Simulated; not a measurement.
Results of a calculation; reference values are marked as such.
All-electron atom: Pt in [Xe] 4f14 5d9 6s1 (the NIST ground configuration). Code: a radial shooting solver on a logarithmic mesh with Libxc functionals. Model: Dirac Kohn-Sham, PBE, spin-unpolarised, spherical densities, finite nucleus; open shells fill j = l - 1/2 first; Fermi nuclear charge, rms radius 5.427 fm.

Normalised radial functions P(r) = r R(r) (large component), r in bohr:

```
   r/bohr * 5d3/2, o 5d5/2, + 6p1/2 (the largest magnitude, 0.85, reaches the edge; | marks zero, & curves that meet)
 0.001427                             &
 0.002325                             &
 0.003757                             &
 0.006071                             &
 0.009811                             &+
  0.01586                             &+
  0.02562                             |&+
  0.04174                             | +&
  0.06746                             +     &
    0.109                           + |       o*
   0.1762                            +| *o
   0.2847                   &         |  +
   0.4638                    o*       |+
   0.7496                       +     |           o *
    1.211                            +|                         o*
    1.958                             |         +         &
    3.164                             |       *o      +
    5.154                             | &         +
    8.329                             &     +
    13.46                             &+
```

5d3/2: eigenvalue -6.928 eV, 2 radial nodes at r = 0.194, 0.566 bohr, <r> = 1.65 bohr, 90 % of the charge inside 2.62 bohr. 5d5/2: eigenvalue -5.603 eV, 2 radial nodes at r = 0.198, 0.580 bohr, <r> = 1.74 bohr, 90 % of the charge inside 2.79 bohr. 6p1/2 (empty): eigenvalue -1.209 eV, 4 radial nodes at r = 0.0680, 0.201, 0.486, 1.27 bohr, <r> = 4.48 bohr, 90 % of the charge inside 7.16 bohr.

Time and hardware: the run behind this took 0.19 s (wall time) on one thread (processor not recorded).
